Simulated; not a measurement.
`C#C[SiH](F)F` + `[CH3]`• → `C#C[Si](F)F`• + CH₄ at 298.15 K and 1 bar (hydrogen abstraction from the Si–H bond).

Isolated molecules relaxed with PBE0-D4/def2-TZVP; ΔE leaves out vibrations. CBS: MP2 limit from def2 TZ/QZ plus the TZ coupled-cluster correction, frozen cores. This one scheme is used for every species. No spin–orbit coupling; open shells (•) take unrestricted orbitals.

| species | CCSD(T)/CBS energy (Eh) | H − E (kJ/mol) | S (J/(mol·K)) |
| --- | --- | --- | --- |
| `C#C[SiH](F)F` | -566.05448 | 107.5 | 318.5 |
| `[CH3]`• | -39.78218 | 88.7 | 194.6 |
| `C#C[Si](F)F`• | -565.38861 | 82.6 | 323.7 |
| CH₄ | -40.46206 | 127.4 | 186.2 |

H − E and S are ideal-gas, rigid-rotor, harmonic terms from PBE0-D4/def2-TZVP, with the whole ground term of open shells counted as degenerate. 1 Eh = 2625.50 kJ/mol, R = 8.31446 J/(mol·K).

**Question.** By hand: ΔE, ΔH, ΔS and ΔG.

**Answer.** ΔE = (-565.38861) + (-40.46206) − (-566.05448) − (-39.78218) = -0.01401 Eh = -36.8 kJ/mol. Δ(H − E) = 82.6 + 127.4 − 107.5 − 88.7 = 13.8, so ΔH = -23.0 kJ/mol. ΔS = 323.7 + 186.2 − 318.5 − 194.6 = -3.2 J/(mol·K). ΔG = -23.0 − 298.15 × (-3.2)/1000 = -22.0 kJ/mol.

**Question.** By hand: the equilibrium constant, and the temperature at which ΔG would vanish if ΔH and ΔS stayed fixed.

**Answer.** log₁₀ K = −ΔG/(RT ln 10) = 3.9. ΔG = 0 at ΔH/ΔS = 7188 K, far beyond where these terms or the molecules hold.

The number of gas molecules stays the same, so ΔS is small and ΔH decides. A doubt of 5 kJ/mol in ΔE shifts log₁₀ K by 0.9 here. These are equilibria of isolated gas molecules and say nothing of rates. Largest T1 diagnostic: 0.017 (customary marks: 0.02 for closed shells, 0.045 for open ones).

Wall-clock times of runs on species here (4 to 7 atoms): PBE0-D4/def2-TZVP relaxation (4 runs), 0.85 to 25 s each; PBE0-D4/def2-TZVP vibrational analysis (4 runs), 1.7 to 67 s each. They ran on 2 to 4 threads of Arm Neoverse V1 (where recorded). Some hosts were shared, so the times are rough. The program was a development build.
